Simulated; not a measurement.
# Ligand exchange: GeH2(GeH3)F + C2H10OSi2 → GeH2(GeH3)(OH) + C2H9FSi2

Species: GeH2(GeH3)F, singlet; C2H10OSi2 `CC[SiH](O)[SiH3]`, singlet; GeH2(GeH3)(OH), singlet; C2H9FSi2 `CC[SiH](F)[SiH3]`, singlet. The partners trade F for OH: Ge–F and Si–OH bonds give way to Ge–OH and Si–F.

Shapes, held fixed at every level: PBE0-D4/def2-TZVP. Flexible molecules stand in one conformer, not always the lowest. Programs: an electronic-structure code. Electronic energies: no zero-point or thermal term.

Question: Estimate ΔE of this reaction.

Answer: The highest level, CCSD(T)/def2-TZVPP, gives ΔE = -11.9 kJ/mol; the levels span -12.2 to -8.4. The column of differences is taken from that level and isn't an error. No measured value is set beside it here. Relativity is left out for Ge. Outer-core shells of Ge are correlated, in sets that cover them unevenly.

| level | kind | ΔE (kJ/mol) | less CCSD(T)/def2-TZVPP |
| --- | --- | --- | --- |
| PBE-D4/def2-TZVPP | GGA | -9.5 | +2.4 |
| r2SCAN-D4/def2-TZVPP | meta-GGA | -10.2 | +1.7 |
| B3LYP-D4/def2-TZVPP | global hybrid | -8.6 | +3.3 |
| wB97X-V/def2-TZVPP | range-separated hybrid | -8.4 | +3.5 |
| B2PLYP/def2-TZVPP | double hybrid | -10.6 | +1.3 |
| MP2/def2-TZVPP | perturbation theory | -12.2 | -0.3 |
| CCSD(T)/def2-TZVPP | coupled cluster or CI | -11.9 | 0.0 |

Timing: 27 timed runs behind this (inputs of 8 to 15 atoms) took 1.4 s to 8 min of wall time each (median 7.5 s), on 2 to 4 threads of various AMD EPYC, Arm Neoverse and Intel Xeon processors (where recorded), plus one NVIDIA H100 GPU for 6 of the runs. Some hosts and some GPUs were shared, so the times are rough. The program was a development build.
